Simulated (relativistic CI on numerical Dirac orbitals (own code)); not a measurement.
Computed by Dirac-Coulomb-Breit CI, separate exchange-only KLI orbitals for each configuration, model QED, unscaled Slater integrals (own radial code, finite nucleus).

Configurations in the expansion (outside the closed core [Kr] 4d10 4f14): 5s²5p⁶5d⁴, 5s²5p⁶5d³5f, 5s²5p⁵5d⁵, 5s²5p⁶5d³5g, 5s²5p⁶5d³6s, 5s²5p⁵5d⁴5f, 5s5p⁶5d⁵, 5s²5p⁶5d²5f6s, 5s²5p⁶5d³6p, 5s²5p⁵5d⁴5g, 5s5p⁶5d⁴5f, 5s²5p⁶5d²5f5g, 5s²5p⁶5d²6s6p, 5s²5p⁶5d³6d, 5s²5p⁶5d³7s, 5s²5p⁶5d²6s², 5s²5p⁶5d5f6s², 5s²5p⁶5d5g6s², 5s²5p⁵5d²5f6s², 5p⁶5d⁶, 5p⁵5d⁷, 5p⁵5d⁶5f. Double excitations out of closed p, d and f shells are left out; levels of such configurations are missing from the list, as are those of other unlisted configurations, and high levels can miss mixing partners. These lack a partner that the ground configuration has and come out too high: 5s²5p⁵5d⁴5g.

At this charge energies of transitions that change n are usually good to better than 1 %, and those within a shell (Δn = 0) to a few per cent. Terms inside the open d or f shell come out 10 to 20 % too wide with unscaled integrals.

Outline of the computed level scheme of Mt XXXVIII. Lowest level of each configuration: 5s²5p⁶5d⁴ ³P0 at 0.000 eV; 5s²5p⁵5d⁵ ⁵D°4 at 189.702 eV.

Some strong electric-dipole decays among the lowest 45 levels: 5s²5p⁵5d⁵ ³D°1 → 5s²5p⁶5d⁴ ³P0 (3.5e+11 s⁻¹); 5s²5p⁵5d⁵ ⁵P°2 → 5s²5p⁶5d⁴ ⁵D1 (2.3e+10 s⁻¹); 5s²5p⁵5d⁵ ³D°1 → 5s²5p⁶5d⁴ ⁵D2 (1.3e+10 s⁻¹); 5s²5p⁵5d⁵ ⁵D°3 → 5s²5p⁶5d⁴ ⁵D2 (8.9e+09 s⁻¹); 5s²5p⁵5d⁵ ³P°2 → 5s²5p⁶5d⁴ ³F3 (8.4e+09 s⁻¹); 5s²5p⁵5d⁵ ⁵P°3 → 5s²5p⁶5d⁴ ⁵D2 (8.0e+09 s⁻¹); 5s²5p⁵5d⁵ ⁵D°4 → 5s²5p⁶5d⁴ ³F4 (7.6e+09 s⁻¹); 5s²5p⁵5d⁵ ³D°3 → 5s²5p⁶5d⁴ ⁵D2 (4.6e+09 s⁻¹).

LS names give the leading component of a level, which can be under half, so a name can repeat, a term be missing and a line seem to break the LS rules.

Timing: the calculation behind this took 22 s of wall time on one thread of AMD EPYC 7R43 (Zen 3). The host was shared, so the time is rough.
